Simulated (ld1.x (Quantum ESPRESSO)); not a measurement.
# Transferability test, TM potential for astatine

```json
{"Element": "At", "Generator": "ld1.x (Quantum ESPRESSO) 7.5", "Type": "norm-conserving Troullier–Martins (Kleinman–Bylander form)", "Functional": "LDA (PZ)", "Relativity": "scalar-relativistic", "Frozen core": "[Xe] 4f14", "Valence charge": "17", "Reference configuration": "5d10 6s2 6p5", "Partial waves": "6p (bound): rc 2.00 bohr; 5d (bound): rc 1.95 bohr; 6s (bound): rc 1.55 bohr", "Local potential": "the s channel", "Core correction": "Bessel-smoothed model core inside 0.75 bohr"}
```

Energies are relative to the spin-unpolarised reference configuration 5d10 6s2 6p5; without spin polarisation the order of configurations can differ from experiment. Spin-polarised rows fill each open shell by Hund’s rule, majority spin first. Not all tests gave a result: 1 of 9 tests not solved or not reliable. The frozen-core shift is the all-electron ΔE with the core orbitals held at their reference shape minus the fully relaxed ΔE.

```tsv
valence configuration	charge	ΔE all-electron (eV)	error AE − PS (meV)	frozen-core shift (meV)
5d10 6s2 6p4	+1	10.692	-3.2	+4.4
5d10 6s2 6p3	+2	29.654	-4.4	+13
5d10 6s2 6p2	+3	57.609	-4.1	+28
5d9 6s2 6p6	0	34.700	-231	+84
5d10 6s1 6p5	+1	24.333	-2.4	+6.3
5d10 6s2 6p1	+4	95.131	-6.1	+53
```

**Question.** What are ΔE and the potential's error for 5d10 6s2 6p5 (spin-polarised)?

**Answer.** ΔE = -0.110 eV all-electron; the error (AE − PS) is +1.2 meV.

**Question.** What are ΔE and the potential's error for 5d10 6s2 6p4 (spin-polarised)?

**Answer.** ΔE = 10.181 eV all-electron; the error (AE − PS) is +1.9 meV.

The run behind this took 2.6 s of wall time on one thread (processor not recorded).
